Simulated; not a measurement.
C₁₂H₄₂O₂₀Sn₁₂²⁺ (started as a model of: [(RSn)12O14(OH)6]2+, R = Me). Charge 2, multiplicity 3. Geometry PBE-D4/def2-SVP, that of the charge +2 singlet; atoms count from 1.

Cartesian coordinates in Å:
```
Sn 2.106 -2.200 -1.715
Sn -0.777 -3.399 -0.332
Sn 1.817 -2.476 1.674
Sn -3.113 -0.984 -0.335
Sn 1.192 0.549 2.993
Sn 1.662 1.003 -2.618
Sn 3.089 0.983 0.344
Sn -1.209 -0.556 -2.985
Sn -1.677 -1.021 2.629
Sn -2.128 2.184 1.722
Sn 0.753 3.395 0.346
Sn -1.845 2.463 -1.660
O 0.753 -1.934 -0.091
O 2.874 -0.218 -1.349
O 0.840 -0.948 -2.929
O -1.811 -2.055 -1.664
O -2.029 -2.262 0.989
O 2.616 -0.471 1.761
O 0.360 -1.408 2.836
O -2.619 0.462 -1.753
O -2.881 0.207 1.362
O 1.790 2.048 1.670
O -0.857 0.938 2.940
O 2.011 2.261 -0.990
O -0.371 1.409 -2.835
O -0.769 1.926 0.099
O 0.725 -3.871 -1.837
O 3.122 -3.017 0.021
O 0.356 -4.072 1.410
O -0.745 3.861 1.847
O -3.236 2.866 -0.031
O -0.488 4.119 -1.282
C 3.505 -2.837 -3.217
C -1.995 -5.152 -0.580
C 2.962 -3.368 3.259
C -5.145 -1.608 -0.559
C 1.976 0.915 4.950
C 2.757 1.668 -4.331
C 5.118 1.624 0.565
C -1.988 -0.918 -4.944
C -2.765 -1.697 4.341
C -3.518 2.843 3.223
C 1.990 5.137 0.582
C -2.972 3.363 -3.255
H 0.551 -4.380 -2.651
H 4.087 -3.140 0.090
H 0.626 -5.007 1.493
H -0.568 4.372 2.659
H -3.731 3.707 -0.003
H -0.201 4.768 -1.951
H 3.732 -3.909 -3.070
H 3.047 -2.672 -4.210
H 4.424 -2.231 -3.118
H -2.595 -5.287 0.339
H -2.658 -4.992 -1.450
H -1.347 -6.032 -0.749
H 3.827 -2.712 3.473
H 2.311 -3.447 4.148
H 3.310 -4.370 2.947
H -5.447 -2.155 0.353
H -5.772 -0.709 -0.697
H -5.212 -2.266 -1.445
H 2.726 1.724 4.883
H 1.142 1.214 5.610
H 2.444 -0.016 5.320
H 2.116 1.565 -5.225
H 3.040 2.726 -4.177
H 3.663 1.041 -4.429
H 5.423 2.152 -0.357
H 5.174 2.303 1.435
H 5.754 0.736 0.730
H -2.719 -1.745 -4.884
H -2.481 0.005 -5.301
H -1.150 -1.190 -5.611
H -2.169 -1.482 5.247
H -3.731 -1.160 4.374
H -2.932 -2.785 4.237
H -3.704 3.926 3.105
H -4.457 2.275 3.093
H -3.078 2.637 4.217
H 2.604 5.258 -0.329
H 1.344 6.022 0.733
H 2.643 4.983 1.461
H -3.897 2.775 -3.393
H -3.216 4.409 -2.992
H -2.356 3.334 -4.173
```

In the def2 sets Sn takes a core potential; there is no spin–orbit coupling. Single mean-field runs in def2-SVP are fitted with def2-universal-jkfit. At PBE0-D4/def2-SVP a singlet of charge 2 lies 4.82 eV below the triplet at the same geometry.

(1) Estimate the Mulliken populations of the heavy atoms from the PBE0/def2-SVP orbitals of the program.

(2) Where does the spin sit?

(3) And the Mayer bond orders between heavy atoms (over 0.3, the first 40 of 66)?

Answers

(1) 
```csv
atom,charge (e),spin (α − β)
Sn1,1.22,0.03
Sn2,1.20,0.03
Sn3,1.21,0.02
Sn4,1.14,0.05
Sn5,1.13,0.05
Sn6,1.13,0.05
Sn7,1.13,0.06
Sn8,1.13,0.05
Sn9,1.14,0.05
Sn10,1.20,0.03
Sn11,1.21,0.03
Sn12,1.21,0.02
O13,-0.75,0.01
O14,-0.73,0.06
O15,-0.74,0.01
O16,-0.74,0.04
O17,-0.73,0.06
O18,-0.74,0.03
O19,-0.75,0.02
O20,-0.74,0.04
O21,-0.73,0.06
O22,-0.74,0.03
O23,-0.74,0.02
O24,-0.73,0.06
O25,-0.75,0.01
O26,-0.75,0.02
O27,-0.53,0.05
O28,-0.54,0.00
O29,-0.53,0.03
O30,-0.53,0.05
O31,-0.53,0.01
O32,-0.53,0.03
C33,-0.34,0.10
C34,-0.32,0.17
C35,-0.35,0.03
C36,-0.34,0.04
C37,-0.34,0.03
C38,-0.34,0.03
C39,-0.34,0.03
C40,-0.34,0.03
C41,-0.34,0.03
C42,-0.33,0.11
C43,-0.33,0.16
C44,-0.35,0.04
```
Mulliken values depend strongly on the basis.

(2) Summed by element: Sn 0.47, O 0.67, C 0.82, H 0.04, of 2 unpaired in all. Largest on single atoms: C34 0.17, C43 0.16, C42 0.11.

(3) Sn1–O13 0.52 (2.13 Å); Sn1–O14 0.52 (2.16 Å); Sn1–O15 0.54 (2.15 Å); Sn1–O27 0.49 (2.17 Å); Sn1–O28 0.52 (2.17 Å); Sn1–C33 0.88 (2.15 Å); Sn2–O13 0.53 (2.13 Å); Sn2–O16 0.54 (2.16 Å); Sn2–O17 0.54 (2.15 Å); Sn2–O27 0.51 (2.18 Å); Sn2–O29 0.53 (2.18 Å); Sn2–C34 0.84 (2.15 Å); Sn3–O13 0.52 (2.13 Å); Sn3–O18 0.52 (2.16 Å); Sn3–O19 0.53 (2.15 Å); Sn3–O28 0.50 (2.17 Å); Sn3–O29 0.50 (2.18 Å); Sn3–C35 0.94 (2.15 Å); Sn4–O16 0.55 (2.15 Å); Sn4–O17 0.56 (2.14 Å); Sn4–O20 0.63 (2.08 Å); Sn4–O21 0.62 (2.09 Å); Sn4–C36 0.97 (2.14 Å); Sn5–O18 0.57 (2.14 Å); Sn5–O19 0.58 (2.13 Å); Sn5–O22 0.62 (2.09 Å); Sn5–O23 0.63 (2.09 Å); Sn5–C37 0.97 (2.14 Å); Sn6–O14 0.56 (2.14 Å); Sn6–O15 0.57 (2.14 Å); Sn6–O24 0.61 (2.09 Å); Sn6–O25 0.64 (2.08 Å); Sn6–C38 0.97 (2.14 Å); Sn7–O14 0.63 (2.09 Å); Sn7–O18 0.64 (2.08 Å); Sn7–O22 0.56 (2.14 Å); Sn7–O24 0.56 (2.14 Å); Sn7–C39 0.97 (2.14 Å); Sn8–O15 0.63 (2.09 Å); Sn8–O16 0.62 (2.09 Å).
